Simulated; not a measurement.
Reactions of CH7BFGeN (`NB(F)[CH2][GeH3]`).

Program: an electronic-structure code. Geometries: PBE0-D4/def2-TZVP. ΔE: electronic, gas phase. CCSD(T)/CBS adds triple-zeta CCSD(T) − MP2 to the extrapolated MP2 energy (def2 sets, frozen cores). This one scheme is used for every species, atoms too. Functionals use def2-TZVPP. No spin–orbit coupling; open shells (•) take unrestricted orbitals. Spin–orbit coupling would lower the free atoms: a little for B, C, F; clearly for Ge. Bonds to Ge are less sure, by a few kJ/mol each and by 10 to 20 or more in all where they break to atoms, as the def2 sets lack core-valence functions. Scalar relativity is left out up to krypton. Each species was taken in one conformer, which may not be the lowest.

```
                                                                reaction  PBE-D4 (eV)  CCSD(T)/CBS(def2) (eV)
             `NB(F)[CH2][GeH3]` + `OB(O)O` → `OB(O)[O][GeH3]` + `CB(N)F`        -0.31                   -0.35
                                   `NB(F)[CH2][GeH3]` → `C[N]([GeH3])BF`         0.79                    0.76
                          `NB(F)[CH2][GeH3]` → `N[B]F`• + `[CH2][GeH3]`•         4.70                    4.89
`NB(F)[CH2][GeH3]` + `[CH3][AlH][SH]` → `[CH3][AlH][S][GeH3]` + `CB(N)F`        -0.61                   -0.57
    `NB(F)[CH2][GeH3]` + `[OH][GeH3]` → `NB(F)[O][GeH3]` + `[CH3][GeH3]`        -1.11                   -1.18
                     `NB(F)[CH2][GeH3]` + `BO` → `BO[CH2][GeH3]` + `NBF`         1.15                    1.22
                  `NB(F)[CH2][GeH3]` + CH₃OH → `COB(N)F` + `[CH3][GeH3]`        -1.05                   -1.10
           `NB(F)[CH2][GeH3]` + `[SiH3]S` → `[SiH3][S][GeH3]` + `CB(N)F`        -0.64                   -0.60
                     `NB(F)[CH2][GeH3]` + NH₃ → `NB(N)F` + `[CH3][GeH3]`        -0.73                   -0.74
                     `NB(F)[CH2][GeH3]` → B• + C• + F• + Ge• + 7 H• + N•        46.07                   45.46
```

Largest T1 diagnostic: 0.014, for `N[B]F`•.

Wall times of runs on species here (4 to 12 atoms): PBE-D4/def2-TZVPP single point (21 runs), 0.4 to 3.9 s each on 2 to 4 threads; PBE0-D4/def2-TZVPP single point (21 runs), 0.4 to 4.7 s each on 2 to 4 threads; CCSD(T)/def2-TZVPP single point (21 runs), 1.6 s to 7 min each on 2 to 4 threads, plus one NVIDIA H100 GPU for 3 of the runs; PBE0-D4/def2-TZVP vibrational analysis (16 runs), 7.5 s to 2.8 min each on 2 to 4 threads. They ran on various AMD EPYC, Arm Neoverse and Intel Xeon processors (where recorded). Some hosts and some GPUs were shared with other jobs. The program was a development build.
